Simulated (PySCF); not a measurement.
# Relatives of 3,6-difluoropyridazine: ionisation energy (adiabatic, 0 K with zero-point energy, eV)

Level of theory: ωB97X-D3(BJ)/ma-def2-TZVP single points in PySCF, grid level 2; every species was optimised with PBE0-D3(BJ)/def2-SVP. The prefix ma- adds one diffuse s and one diffuse p function on all atoms but H. Zero-point energies come from unscaled PBE0-D3(BJ)/def2-SVP harmonic frequencies.

Starting point: 3,6-difluoropyridazine, `Fc1ccc(F)nn1` (C4H2F2N2), 9.53.

| molecule | value | change |
| --- | --- | --- |
| 2,4-difluoroaniline, `Nc1ccc(F)cc1F` (C6H5F2N) | 7.78 | -1.75 |
| 1-chloro-2,5-difluorobenzene, `Fc1ccc(F)c(Cl)c1` (C6H3ClF2) | 9.06 | -0.46 |
| 1,2,4-trifluorobenzene, `Fc1ccc(F)c(F)c1` (C6H3F3) | 9.14 | -0.39 |
| 1,3-difluorobenzene, `Fc1cccc(F)c1` (C6H4F2) | 9.19 | -0.34 |

Gas phase, one low conformer a species, no spin-orbit coupling; the best conformer of a species may have been missed, which can turn small differences round.

Problem. How does the value change on going from the starting point to 1,2-difluorobenzene, `Fc1ccccc1F` (C6H4F2)?

Solution. It falls by 0.39 to 9.14.

Differences come from unrounded values, so a last digit can differ from that of the printed terms.

Run times: 6 timed runs behind this (inputs of 10 to 14 atoms) took 18 to 41 min of wall time each (median 27 min), on one thread of Arm Neoverse V1 or Arm Neoverse V2. The hosts were shared with other jobs.
